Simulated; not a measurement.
Spin polarisation of the 6p4 shell in Rn2+. Start: [Hg] 6p(up 2, down 2); electrons of 6p are moved from spin down to spin up, other shells keep equal spins. Method: scalar-relativistic Kohn-Sham, SCAN, spin-polarised, spherical densities, finite nucleus; meta-GGA in the generalised Kohn-Sham scheme; Fermi nuclear charge, rms radius of each element as measured or else 0.836 A^(1/3) + 0.57 fm; computed with a radial shooting solver on a logarithmic mesh with Libxc functionals.

| moment (Bohr magnetons) | E - E(0) (eV) | e(6p up) (eV) | e(6p down) (eV) | 6s down minus up (eV) | 5d down minus up (eV) | 5p down minus up (eV) |
|---|---|---|---|---|---|---|
| 0 | 0.000 | -25.264 | -25.264 | 0.000 | 0.000 | 0.000 |
| 0.5 | -0.075 | -25.542 | -24.949 | 0.613 | 0.036 | -0.008 |
| 1 | -0.297 | -25.782 | -24.595 | 1.216 | 0.072 | -0.014 |
| 1.5 | -0.657 | -25.987 | -24.339 | 1.645 | 0.123 | -0.020 |
| 2 | -1.117 | -26.168 | -24.142 | 1.943 | 0.186 | -0.028 |

At moment 2 the spin-polarisation energy is -1.117 eV and the 6p exchange splitting 2.026 eV, that is 1.013 eV per Bohr magneton; E = -I m^2/4 would give I = 1.117 eV.

Cost: 5 timed runs behind this took 0.27 to 0.39 s of wall time each (median 0.31 s), on one thread (processor not recorded).
